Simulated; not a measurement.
```yaml
crystal:
  periodic: [false, false, false]
  atoms:
    - {symbol: N, position_ang: [-0.334655, 0.835753, -2.193852]}
    - {symbol: C, position_ang: [-0.680152, 0.760614, -0.967712]}
    - {symbol: B, position_ang: [0.472732, 0.566231, 0.058654]}
    - {symbol: Si, position_ang: [0.496457, -0.963626, 1.375361]}
    - {symbol: H, position_ang: [-1.144109, 0.798784, -2.816806]}
    - {symbol: H, position_ang: [-1.736168, 0.699534, -0.662608]}
    - {symbol: H, position_ang: [1.403978, 1.314613, 0.027701]}
    - {symbol: H, position_ang: [-0.741569, -1.790572, 1.368275]}
    - {symbol: H, position_ang: [1.654932, -1.846608, 1.061019]}
    - {symbol: H, position_ang: [0.691757, -0.426022, 2.752868]}
basis:
  gaussian: {orbitals: def2-TZVPP}
hamiltonian: {xc: {name: PBE0-DH}}
```

```sh
$ dft run in.yaml --threads 2 --pin off --events-out ev --progress --plain --max-ram 4352MiB
```

Output, abridged:

```
Functional definition: PBE0-DH
1279 factors; integrals over basis functions are off by at most 1.0e-3 eV
mean field evaluation 1: about -11164.3787 eV, gradient 3.9e1 eV
mean field evaluation 2: about -11164.4908 eV, gradient 3.8e1 eV
mean field evaluation 4: about -11167.7249 eV, gradient 6.8e0 eV
mean field evaluation 8: about -11167.8373 eV, gradient 3.2e-1 eV
mean field evaluation 16: about -11167.8377 eV, gradient 1.3e-4 eV
mean field -11167.83771682 eV, -410.4104662608 hartree, gradient 9.0e-6 eV, S^2 0.000000; 0 other end points of the search recorded, 0 dependent functions left out
8 core orbitals not correlated: weight in the atoms' cores, before any rotation towards them, 1.000 or more for the frozen orbitals, at most 0.000 for the correlated occupied ones
reference -11167.83773980 eV, -410.4104671054 hartree; 11, 11 occupied and 200, 200 virtual orbitals, 1279 factors
second order -19.74482284 eV of doubles, -0.00000000 eV of singles
Total energy: -11170.30584266 eV, -410.5011682124 hartree
```

Hardware: 2 threads of an Arm Neoverse N1 on a shared host. Wall time 11 s, peak host memory 0.46 GiB.
